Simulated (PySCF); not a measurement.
**Do core-level shifts follow atomic charges?**

C6H13PSe.
Z-matrix (Å and degrees, PBE0-D3(BJ)/def2-SVP geometry), rows numbered from 1:
```
C 
C   1  1.4891
C   2  1.3396  1  126.78
P   3  1.8095  2  124.43  1    -0.38
Se  4  2.1019  3  116.84  2   -69.34
C   4  1.8301  3  103.39  2   162.47
C   6  1.5219  4  113.38  3  -175.34
C   7  1.5204  6  112.59  4  -177.34
H   1  1.1031  2  110.70  3  -114.89
H   1  1.0992  2  112.75  3     7.85
H   1  1.1020  2  109.95  3   127.71
H   2  1.0977  1  116.02  3  -179.37
H   3  1.0956  2  119.92  1  -177.75
H   4  1.4265  3  103.05  2    56.59
H   6  1.1045  4  107.37  3   -51.29
H   6  1.1038  4  105.58  3    63.26
H   7  1.1025  6  108.44  4   -54.84
H   7  1.1040  6  109.36  4    60.21
H   8  1.1017  7  111.15  6    59.80
H   8  1.1002  7  111.13  6   179.58
H   8  1.1019  7  111.61  6   -60.25
```

Binding energies: PySCF 2.14.0, delta-SCF UKS SCAN, pcX-2 on the ionised atom, pcseg-1 elsewhere, spin-free X2C. Charges: PBE0/pcSseg-1 ground-state density, for the ionised atom.

| atom | environment | C 1s (eV) | Mulliken (e) | IAO (e) | Hirshfeld (e) | ESP (e) |
| --- | --- | --- | --- | --- | --- | --- |
| C3 | alkene CH carbon | 290.29 | -0.378 | -0.417 | -0.112 | -0.117 |
| C2 | alkene CH carbon | 290.68 | -0.157 | -0.081 | -0.010 | -0.133 |
| C6 | sp3 carbon bound to phosphorus | 290.68 | -0.472 | -0.462 | -0.103 | -0.192 |
| C8 | methyl carbon | 290.69 | -0.268 | -0.406 | -0.111 | -0.352 |
| C7 | chain CH2 carbon | 290.72 | -0.263 | -0.246 | -0.065 | +0.238 |
| C1 | allylic carbon | 290.91 | -0.256 | -0.425 | -0.112 | -0.132 |

Q: Give the correlation coefficient and slope of binding energy on charge for each scheme.

A: Mulliken: r = 0.37, slope 0.7 eV per e; Hirshfeld: r = 0.11, slope 0.5 eV per e; IAO: r = 0.08, slope 0.1 eV per e; ESP: r = 0.04, slope 0.0 eV per e. On 6 points no scheme stands out.

Q: The point-charge model writes a binding energy as kq + V + constant, with V the potential of the other atoms' charges at the site. What does it give with the Mulliken charges?

A: V = Σ 14.40 eV Å × q/r over all other atoms: +3.53 eV at C3, -0.08 eV at C2, +5.28 eV at C6, +3.26 eV at C8, +1.74 eV at C7, +4.04 eV at C1. Fitting binding energy − V to q gives k = 15.0 eV per e and leaves an rms residual of 0.84 eV, against 0.17 eV for the fit on q alone. The model has no term for differences in relaxation between sites.

Spin contamination (⟨S²⟩ against 0.75 for a pure doublet) is marked for C 1s of C2 (0.88), which makes this value less certain. Geometry: PBE0-D3(BJ)/def2-SVP, one conformer, isolated molecule.

Timing: of two timed runs behind this (inputs of 21 atoms), the shorter took 46 s of wall time and the longer 2.3 min, on one thread of Intel Xeon 6975P-C. Among them: PBE0/pcSseg-1 NMR shielding, 46 s. The hosts were shared with other jobs.
